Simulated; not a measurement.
The numbers below are computed, except where a source is named.
All-electron atom: neutral ruthenium in [Kr] 4d7 5s1.

Code: a radial shooting solver on a logarithmic mesh with Libxc functionals. Model: scalar-relativistic Kohn-Sham, BLYP, spin-polarised, spherical densities, finite nucleus; open shells are filled with parallel spins first (spin-orbit coupling, left out, can overturn this in heavy ions); Fermi nuclear charge, rms radius 4.4809 fm.

Energy parts (eV):
part                       energy
total                 -123302.789
kinetic                127508.625
electron-nucleus      -297432.231
Hartree                 50266.961
exchange-correlation    -3646.144

Orbitals (lengths in bohr, moments of r in powers of bohr):
orbital	occ.	eigenvalue (eV)	<r^2>
1s up	1	-21940.42	0.001510
1s down	1	-21940.40	0.001510
2s up	1	-3154.521	0.02501
2s down	1	-3154.125	0.02501
2p up	3	-2825.561	0.01969
2p down	3	-2825.259	0.01968
3s up	1	-555.0098	0.1858
3s down	1	-554.7880	0.1857
3p up	3	-446.9533	0.1890
3p down	3	-446.7044	0.1889
3d up	5	-273.0039	0.1769
3d down	5	-272.6313	0.1767
4s up	1	-76.8951	1.178
4s down	1	-75.0626	1.172
4p up	3	-46.9644	1.463
4p down	3	-45.0257	1.458
4d up	5	-5.7659	3.564
4d down	2	-3.8791	3.931
5s up	1	-4.5964	12.62
5s down	0	-3.5775	14.51

The highest occupied level is 4d down at -3.879 eV. Spin moment in Bohr magnetons: 4.

Cost: the run behind this needed 0.22 s of wall time on one thread (processor not recorded).
